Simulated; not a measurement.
Input (PBE-QIDH/def2-TZVPD):

Input:
```yaml
crystal:
  periodic: [false, false, false]
  atoms:
    - {symbol: Zn, position_ang: [0.08062821, 0.01543107, 0.04053830]}
    - {symbol: H, position_ang: [-1.05266009, -1.14082203, -0.57371648]}
    - {symbol: H, position_ang: [-1.36618618, 0.67788989, -0.64243240]}
basis:
  gaussian:
    orbitals: def2-TZVPD
hamiltonian:
  xc: {name: PBE-QIDH}
magnetization: {spin_polarized: true, initial_magnetization: 2}
correlation: {electrons: outside_noble_gas}
```

Output:

```
WARN dft: RAYON_NUM_THREADS=1 ignored (pool sized by the plan → 1); use --threads N
Functional definition: PBE-QIDH
integrals: 0.03 GiB planned
573 factors; integrals over basis functions are off by at most 1.1e-3 eV
mean field: 0.24 GiB planned
mean field evaluation 1: about -48429.2114 eV, gradient 8.2e0 eV
mean field evaluation 2: about -48429.2565 eV, gradient 8.2e0 eV
mean field evaluation 4: about -48429.6900 eV, gradient 1.6e0 eV
mean field evaluation 8: about -48429.7193 eV, gradient 1.0e-1 eV
mean field evaluation 16: about -48429.7194 eV, gradient 1.4e-4 eV
mean field -48429.71944962 eV, -1779.7593629308 hartree, gradient 4.3e-6 eV, S^2 2.023081; 0 other end points of the search recorded, 0 dependent functions left out
9 core orbitals not correlated
reference -48429.71946158 eV, -1779.7593633703 hartree; 8, 6 occupied and 52, 54 virtual orbitals, 573 factors
second order -12.65393205 eV of doubles, -0.00000000 eV of singles
Total energy: -48433.93743893 eV, -1779.9143711788 hartree
```
